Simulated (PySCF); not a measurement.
Field gradients from PBE0/pcSseg-1 densities (PySCF, non-relativistic) at GFN2-xTB geometries, isolated species, one conformer each; χzz is the principal value of largest magnitude, with Q(14N) = 0.02044 b, Q(17O) = −0.0256 b. GFN2-xTB bond lengths can be off by several hundredths of an ångström, more for odd bonds, and the gradients follow them. The basis is small and wasn't made for field gradients, so the couplings can be 20 % off.

Question: Rank these 14N sites by the size of the quadrupole coupling, smallest first.
A. N6 (pyrrole-type nitrogen) in `[CH3:1][c:2]1[n:3][n:4][cH:5][n:6]1[CH3:7]`
B. The amide nitrogen of `C=C(C#C[SiH2]C)NC(C)=O`
C. N7 (pyridine-type nitrogen) in `[CH3:1][c:2]1[cH:3][n:4][n:5]([CH3:6])[n:7]1`
D. The pyridine-type nitrogen of `c1cc([C@H]2CC[SiH2]2)ccn1`
E. The nitrile nitrogen of `C=C[C@@]1(C#N)CC[SiH2]OC1`

Answer: A (2.993 MHz), B (4.368 MHz), E (4.667 MHz), C (4.913 MHz), D (5.325 MHz).

Question: Rank these 17O sites by the size of the quadrupole coupling, smallest first.
A. The carbonyl oxygen of `CC[C@H](F)C(=O)Cl`
B. The silyl ether oxygen of `C=C[C@@]1(C#N)CC[SiH2]OC1`
C. The furan-type oxygen of `C/N=C/c1ccc([SiH2]C)o1`

Answer: C (8.552 MHz), A (9.920 MHz), B (10.35 MHz).

All sites together:

| nucleus | site | Vzz (au) | η | χzz (MHz) |
| --- | --- | --- | --- | --- |
| 14N | the pyridine-type nitrogen of c1cc([C@H]2CC[SiH2]2)ccn1 | -1.109 | 0.34 | -5.325 |
| 14N | N7 (pyridine-type nitrogen) in [CH3:1][c:2]1[cH:3][n:4][n:5]([CH3:6])[n:7]1 | -1.023 | 0.44 | -4.913 |
| 14N | the amide nitrogen of C=C(C#C[SiH2]C)NC(C)=O | -0.909 | 0.16 | -4.368 |
| 14N | the nitrile nitrogen of C=C[C@@]1(C#N)CC[SiH2]OC1 | -0.972 | 0.06 | -4.667 |
| 14N | N6 (pyrrole-type nitrogen) in [CH3:1][c:2]1[n:3][n:4][cH:5][n:6]1[CH3:7] | -0.623 | 0.33 | -2.993 |
| 17O | the furan-type oxygen of C/N=C/c1ccc([SiH2]C)o1 | 1.422 | 0.01 | -8.552 |
| 17O | the silyl ether oxygen of C=C[C@@]1(C#N)CC[SiH2]OC1 | 1.720 | 0.41 | -10.35 |
| 17O | the carbonyl oxygen of CC[C@H](F)C(=O)Cl | -1.649 | 0.47 | 9.920 |

Timing: 7 timed runs behind this (PBE0/pcSseg-1 NMR shielding; inputs of 13 to 21 atoms) took 16 s to 4 min of wall time each (median 63 s), on one thread of various Arm Neoverse and Intel Xeon processors (where recorded). Some hosts were shared with other jobs, which can slow a run.
